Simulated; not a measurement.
Neutral fermium inside a hard spherical wall (all orbitals vanish at R), configuration held at [Rn] 5f12 7s2 and not refilled when levels cross. Calculated with a radial shooting solver on a logarithmic mesh with Libxc functionals: scalar-relativistic Kohn-Sham, PBE, spin-unpolarised, spherical densities, finite nucleus; Fermi nuclear charge, rms radius 5.89 fm (estimated from 0.836 A^(1/3) + 0.57 fm). Eigenvalues in eV, with the zero of energy where the potential of the charges vanishes at infinity; a dash marks a level that is unbound or too diffuse for the functional's potential to be trusted. A positive occupied level is held by the wall or, in an anion where self-interaction has pushed it up, behind a barrier. The pressure on the wall is -dE/dV.

R (bohr)  E (hartree)  kinetic (hartree)    e(6s)    e(6p)   e(5f)   e(7s)  e(7p, empty)  e(6d, empty)  pressure (GPa)
free      -34692.7354          42386.808  -59.793  -24.930  -5.007  -4.036        -0.838        -0.509               0
15        -34692.7354          42386.809  -59.792  -24.929  -5.005  -4.035        -0.810        -0.498        < 0.0001
7         -34692.7032          42387.030  -58.804  -23.960  -4.033  -3.036         1.712         0.732            1.50
4         -34691.9641          42390.407  -52.728  -18.310   2.188   8.752        22.134         9.105             144
3.5       -34691.2109          42393.759  -49.047  -14.791   6.198  18.109        36.327        14.626             423
3         -34689.4023          42401.602  -42.328   -7.841  13.798  37.296        63.224        25.288            1460
2.5       -34684.4609          42421.754  -28.817    7.792  29.236  80.528        119.12        48.436            6080
1.5       -34603.9873          42705.500   116.88   195.45  155.19  517.06        623.90        293.83          271000

Timing: 8 timed runs behind this took 0.21 to 0.26 s of wall time each (median 0.23 s), on one thread (processor not recorded).
